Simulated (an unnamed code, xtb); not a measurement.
One start, two levels: Ga(Me)Cl (intended: SMILES [CH3][Ga][Cl]), torsions set: Cl6-Ga1-C2-H3 = 180 deg.

```xyz
6

Ga     0.8750     1.2478    -0.0161
C     -0.7198    -0.2546    -0.1492
H     -1.6210     0.2644    -0.4717
H     -0.8472    -0.6366     0.8617
H     -0.4627    -1.0543    -0.8382
Cl     2.7759     0.4333     0.6136
```
Charge 0, spin multiplicity 2.

With GFN2-xTB (xtb 6.7.1) the first stationary point (minimum) lies 0.22 kcal/mol below the start; the intended bonds are there; point group Cs.

What does B3LYP (VWN5)/def2-TZVP, unrestricted as run in the unnamed code give from the same start?

The same connectivity: the first stationary point (minimum) lies 2.83 kcal/mol below the start; the intended bonds are there; point group Cs.
Bond lengths (Å): Ga1–C2 2.035, Ga1–Cl6 2.212, C2–H3 1.087, C2–H4 1.091, C2–H5 1.091; angles (°): C2–Ga1–Cl6 114.4, Ga1–C2–H3 111.1, Ga1–C2–H4 106.9, Ga1–C2–H5 106.9, H3–C2–H4 110.9, H3–C2–H5 111.0, H4–C2–H5 110.0. GFN2-xTB: This xTB method has no spin polarisation; the multiplicity only sets the occupations.
B3LYP (VWN5): <S²> = 0.75. Bonds are judged by distance (1.2 times the sum of covalent radii, 1.32 for bridging hydrogen, 1.5 where pieces are held stiffly; atoms across a flat four-ring of two O, N, S or halogen bridges, and doubly bridged s-block atoms, are not joined).
